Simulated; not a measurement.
Input for Al2(mu-F)2(OH)4 (Al₂F₂H₄O₄), SMILES [OH][Al]([F])[OH].[Al]([OH])([OH])[F] (of the two monomers; the molecule is their bridged dimer), neutral, multiplicity 1, B3LYP-D3(BJ)/def2-SVP.

Input:
```yaml
crystal:
  periodic: [false, false, false]
  atoms:
    - {symbol: Al, position_ang: [0.00029072, 1.35995751, -0.00000000]}
    - {symbol: Al, position_ang: [-0.00325903, -1.35699722, 0.00000000]}
    - {symbol: F, position_ang: [-0.00929114, 0.00282914, 1.19841367]}
    - {symbol: O, position_ang: [1.49001019, 2.01498155, -0.00000000]}
    - {symbol: H, position_ang: [2.35584334, 2.38314869, -0.00000000]}
    - {symbol: O, position_ang: [-1.43190488, 2.14560913, -0.00000000]}
    - {symbol: H, position_ang: [-2.37149940, 2.22336033, 0.00000001]}
    - {symbol: F, position_ang: [-0.00929115, 0.00282914, -1.19841367]}
    - {symbol: O, position_ang: [1.43983796, -2.12116039, 0.00000000]}
    - {symbol: H, position_ang: [2.38054567, -2.18610705, -0.00000000]}
    - {symbol: O, position_ang: [-1.47094181, -2.06251422, -0.00000000]}
    - {symbol: H, position_ang: [-2.37507273, -2.32513864, 0.00000000]}
basis:
  gaussian:
    orbitals: def2-SVP
hamiltonian:
  xc: b3lyp
  dispersion: d3bj
relax: {f_tol: 0.002, max_steps: 200}
```

Log of the run:

```
[...]
these checks for a lower state are left out or cut short: starts, cluster_reference, orbital_swaps, neighbouring_geometries, increment
integrals: 0.11 GiB planned
1371 factors; integrals over basis functions are off by at most 3.0e-4 eV
mean field: 0.98 GiB planned
mean field -26878.78427189 eV, -987.7771028977 hartree, gradient 9.0e-6 eV, S^2 0.000000; 0 other end points of the search recorded, 0 dependent functions left out
the calculation of the forces begins
reference -26878.78456293 eV, -987.7771135933 hartree; 40, 40 occupied and 100, 100 virtual orbitals, 1371 factors
relax step   5: F+E_penalty+E_count = -26879.20468002 eV  Δ(F+E_penalty+E_count) = -5.547e-2 eV  max|allowed force component| = 4.411e-1 eV/Å  Δτ_max = 0.1184 Å  (30 SCF iters, accepted)
these checks for a lower state are left out or cut short: starts, cluster_reference, orbital_swaps, neighbouring_geometries, increment
integrals: 0.11 GiB planned
1371 factors; integrals over basis functions are off by at most 3.0e-4 eV
mean field: 0.98 GiB planned
mean field -26878.85139263 eV, -987.7795695392 hartree, gradient 8.0e-6 eV, S^2 0.000000; 0 other end points of the search recorded, 0 dependent functions left out
the calculation of the forces begins
reference -26878.85168198 eV, -987.7795801726 hartree; 40, 40 occupied and 100, 100 virtual orbitals, 1371 factors
relax step   6: F+E_penalty+E_count = -26879.27864700 eV  Δ(F+E_penalty+E_count) = -7.397e-2 eV  max|allowed force component| = 2.598e-1 eV/Å  Δτ_max = 0.2000 Å  (34 SCF iters, accepted)
these checks for a lower state are left out or cut short: starts, cluster_reference, orbital_swaps, neighbouring_geometries, increment
integrals: 0.11 GiB planned
1371 factors; integrals over basis functions are off by at most 2.9e-4 eV
mean field: 0.98 GiB planned
mean field evaluation 64: about -26878.8617 eV, gradient 7.9e-6 eV
mean field -26878.86171962 eV, -987.7799490493 hartree, gradient 7.8e-6 eV, S^2 0.000000; 0 other end points of the search recorded, 0 dependent functions left out
the calculation of the forces begins
reference -26878.86200871 eV, -987.7799596732 hartree; 40, 40 occupied and 100, 100 virtual orbitals, 1371 factors
relax step   7: F+E_penalty+E_count = -26879.28892568 eV  Δ(F+E_penalty+E_count) = -1.028e-2 eV  max|allowed force component| = 2.461e-1 eV/Å  Δτ_max = 0.0372 Å  (30 SCF iters, accepted)
these checks for a lower state are left out or cut short: starts, cluster_reference, orbital_swaps, neighbouring_geometries, increment
integrals: 0.11 GiB planned
1371 factors; integrals over basis functions are off by at most 3.0e-4 eV
mean field: 0.98 GiB planned
mean field -26878.87501418 eV, -987.7804376153 hartree, gradient 1.1e-5 eV, S^2 0.000000; 0 other end points of the search recorded, 0 dependent functions left out
the calculation of the forces begins
reference -26878.87530319 eV, -987.7804482361 hartree; 40, 40 occupied and 100, 100 virtual orbitals, 1371 factors
relax step   8: F+E_penalty+E_count = -26879.30173435 eV  Δ(F+E_penalty+E_count) = -1.281e-2 eV  max|allowed force component| = 5.155e-1 eV/Å  Δτ_max = 0.0620 Å  (29 SCF iters, accepted)
these checks for a lower state are left out or cut short: starts, cluster_reference, orbital_swaps, neighbouring_geometries, increment
integrals: 0.11 GiB planned
1371 factors; integrals over basis functions are off by at most 4.1e-4 eV
mean field: 0.98 GiB planned
mean field -26878.93930021 eV, -987.7828000831 hartree, gradient 7.4e-6 eV, S^2 0.000000; 0 other end points of the search recorded, 0 dependent functions left out
the calculation of the forces begins
reference -26878.93958844 eV, -987.7828106754 hartree; 40, 40 occupied and 100, 100 virtual orbitals, 1371 factors
relax step   9: F+E_penalty+E_count = -26879.36601217 eV  Δ(F+E_penalty+E_count) = -6.428e-2 eV  max|allowed force component| = 4.821e-1 eV/Å  Δτ_max = 0.1999 Å  (34 SCF iters, accepted)
these checks for a lower state are left out or cut short: starts, cluster_reference, orbital_swaps, neighbouring_geometries, increment
integrals: 0.11 GiB planned
1371 factors; integrals over basis functions are off by at most 4.5e-4 eV
mean field: 0.98 GiB planned
mean field -26878.99281527 eV, -987.7847667254 hartree, gradient 8.1e-6 eV, S^2 0.000000; 0 other end points of the search recorded, 0 dependent functions left out
the calculation of the forces begins
reference -26878.99310346 eV, -987.7847773164 hartree; 40, 40 occupied and 100, 100 virtual orbitals, 1371 factors
relax step  10: F+E_penalty+E_count = -26879.41895517 eV  Δ(F+E_penalty+E_count) = -5.294e-2 eV  max|allowed force component| = 2.068e-1 eV/Å  Δτ_max = 0.2000 Å  (29 SCF iters, accepted)
these checks for a lower state are left out or cut short: starts, cluster_reference, orbital_swaps, neighbouring_geometries, increment
integrals: 0.11 GiB planned
1371 factors; integrals over basis functions are off by at most 4.5e-4 eV
mean field: 0.98 GiB planned
mean field evaluation 96: about -26879.0039 eV, gradient 1.3e-4 eV
mean field -26879.00391588 eV, -987.7851746654 hartree, gradient 1.5e-5 eV, S^2 0.000000; 0 other end points of the search recorded, 0 dependent functions left out
the calculation of the forces begins
reference -26879.00420388 eV, -987.7851852490 hartree; 40, 40 occupied and 100, 100 virtual orbitals, 1371 factors
relax step  11: F+E_penalty+E_count = -26879.42969728 eV  Δ(F+E_penalty+E_count) = -1.074e-2 eV  max|allowed force component| = 3.205e-2 eV/Å  Δτ_max = 0.1364 Å  (29 SCF iters, accepted)
these checks for a lower state are left out or cut short: starts, cluster_reference, orbital_swaps, neighbouring_geometries, increment
integrals: 0.11 GiB planned
1371 factors; integrals over basis functions are off by at most 4.4e-4 eV
mean field: 0.98 GiB planned
mean field -26879.00541187 eV, -987.7852296419 hartree, gradient 7.0e-6 eV, S^2 0.000000; 0 other end points of the search recorded, 0 dependent functions left out
the calculation of the forces begins
reference -26879.00569987 eV, -987.7852402258 hartree; 40, 40 occupied and 100, 100 virtual orbitals, 1371 factors
relax step  12: F+E_penalty+E_count = -26879.43051237 eV  Δ(F+E_penalty+E_count) = -8.151e-4 eV  max|allowed force component| = 1.250e-2 eV/Å  Δτ_max = 0.0453 Å  (30 SCF iters, accepted)
these checks for a lower state are left out or cut short: starts, cluster_reference, orbital_swaps, neighbouring_geometries, increment
integrals: 0.11 GiB planned
1371 factors; integrals over basis functions are off by at most 4.6e-4 eV
mean field: 0.98 GiB planned
mean field -26879.00595646 eV, -987.7852496554 hartree, gradient 7.2e-6 eV, S^2 0.000000; 0 other end points of the search recorded, 0 dependent functions left out
the calculation of the forces begins
reference -26879.00624446 eV, -987.7852602390 hartree; 40, 40 occupied and 100, 100 virtual orbitals, 1371 factors
relax step  13: F+E_penalty+E_count = -26879.43081550 eV  Δ(F+E_penalty+E_count) = -3.031e-4 eV  max|allowed force component| = 3.267e-2 eV/Å  Δτ_max = 0.0476 Å  (29 SCF iters, accepted)
these checks for a lower state are left out or cut short: starts, cluster_reference, orbital_swaps, neighbouring_geometries, increment
integrals: 0.11 GiB planned
1371 factors; integrals over basis functions are off by at most 4.7e-4 eV
mean field: 0.98 GiB planned
mean field -26879.00617714 eV, -987.7852577652 hartree, gradient 7.2e-6 eV, S^2 0.000000; 0 other end points of the search recorded, 0 dependent functions left out
the calculation of the forces begins
reference -26879.00646503 eV, -987.7852683449 hartree; 40, 40 occupied and 100, 100 virtual orbitals, 1371 factors
relax step  14: F+E_penalty+E_count = -26879.43090295 eV  Δ(F+E_penalty+E_count) = -8.745e-5 eV  max|allowed force component| = 2.193e-2 eV/Å  Δτ_max = 0.0190 Å  (30 SCF iters, accepted)
these checks for a lower state are left out or cut short: starts, cluster_reference, orbital_swaps, neighbouring_geometries, increment
integrals: 0.11 GiB planned
1371 factors; integrals over basis functions are off by at most 4.7e-4 eV
mean field: 0.98 GiB planned
mean field evaluation 128: about -26879.0060 eV, gradient 4.5e-6 eV
mean field -26879.00600478 eV, -987.7852514311 hartree, gradient 4.5e-6 eV, S^2 0.000000; 0 other end points of the search recorded, 0 dependent functions left out
the calculation of the forces begins
reference -26879.00629259 eV, -987.7852620080 hartree; 40, 40 occupied and 100, 100 virtual orbitals, 1371 factors
relax step  15: F+E_penalty+E_count = -26879.43098924 eV  Δ(F+E_penalty+E_count) = -8.630e-5 eV  max|allowed force component| = 1.972e-2 eV/Å  Δτ_max = 0.0072 Å  (24 SCF iters, accepted)
these checks for a lower state are left out or cut short: starts, cluster_reference, orbital_swaps, neighbouring_geometries, increment
integrals: 0.11 GiB planned
1371 factors; integrals over basis functions are off by at most 4.7e-4 eV
mean field: 0.98 GiB planned
mean field -26879.00597809 eV, -987.7852504501 hartree, gradient 1.3e-5 eV, S^2 0.000000; 0 other end points of the search recorded, 0 dependent functions left out
the calculation of the forces begins
reference -26879.00626590 eV, -987.7852610269 hartree; 40, 40 occupied and 100, 100 virtual orbitals, 1371 factors
relax step  16: F+E_penalty+E_count = -26879.43100763 eV  Δ(F+E_penalty+E_count) = -1.839e-5 eV  max|allowed force component| = 1.382e-3 eV/Å  Δτ_max = 0.0034 Å  (23 SCF iters, accepted)
these checks for a lower state are left out or cut short: starts, cluster_reference, orbital_swaps, neighbouring_geometries, increment
integrals: 0.11 GiB planned
1371 factors; integrals over basis functions are off by at most 4.7e-4 eV
mean field: 0.98 GiB planned
mean field -26879.00596769 eV, -987.7852500679 hartree, gradient 4.9e-5 eV, S^2 0.000000; 0 other end points of the search recorded, 0 dependent functions left out
the calculation of the forces begins
reference -26879.00625549 eV, -987.7852606446 hartree; 40, 40 occupied and 100, 100 virtual orbitals, 1371 factors
relax step  17: F+E_penalty+E_count = -26879.43100856 eV  Δ(F+E_penalty+E_count) = -9.286e-7 eV  max|allowed force component| = 5.886e-4 eV/Å  Δτ_max = 0.0026 Å  (20 SCF iters, accepted)
integrals: 0.11 GiB planned
1371 factors; integrals over basis functions are off by at most 4.7e-4 eV
mean field: 0.98 GiB planned
mean field -26879.00596769 eV, -987.7852500679 hartree, gradient 4.9e-5 eV, S^2 0.000000; 1 other end points of the search recorded, 0 dependent functions left out
the calculation of the forces begins
reference -26879.00625549 eV, -987.7852606446 hartree; 40, 40 occupied and 100, 100 virtual orbitals, 1371 factors
Total energy: -26879.43129637 eV, -987.8008806085 hartree
Atom 0 at     0.130038     1.405226    -0.000000 Å, force     0.000212     0.000316     0.000000 eV/Å
Atom 1 at    -0.130719    -1.391704    -0.000000 Å, force    -0.000177     0.000062    -0.000000 eV/Å
Atom 2 at    -0.000193     0.006754     1.173259 Å, force    -0.000093    -0.000140    -0.000128 eV/Å
Atom 3 at     1.728681     1.961901     0.000000 Å, force    -0.000006     0.000321     0.000000 eV/Å
Atom 4 at     1.990580     2.885370     0.000000 Å, force    -0.000169    -0.000484    -0.000000 eV/Å
Atom 5 at    -1.214290     2.429056     0.000000 Å, force    -0.000242    -0.000239    -0.000000 eV/Å
Atom 6 at    -2.145911     2.199244     0.000000 Å, force     0.000238     0.000139     0.000000 eV/Å
Atom 7 at    -0.000193     0.006754    -1.173259 Å, force    -0.000093    -0.000140     0.000128 eV/Å
Atom 8 at     1.213313    -2.415895     0.000000 Å, force    -0.000048    -0.000044    -0.000000 eV/Å
Atom 9 at     2.145038    -2.186549     0.000000 Å, force     0.000036     0.000055     0.000000 eV/Å
Atom 10 at    -1.729521    -1.947962    -0.000000 Å, force     0.000253    -0.000434    -0.000000 eV/Å
Atom 11 at    -1.991553    -2.871398     0.000000 Å, force     0.000091     0.000589     0.000000 eV/Å
Dipole moment:     0.000096    -0.000176     0.000000 e Å
```

The run converged.

Cost: very roughly 110 core-seconds.
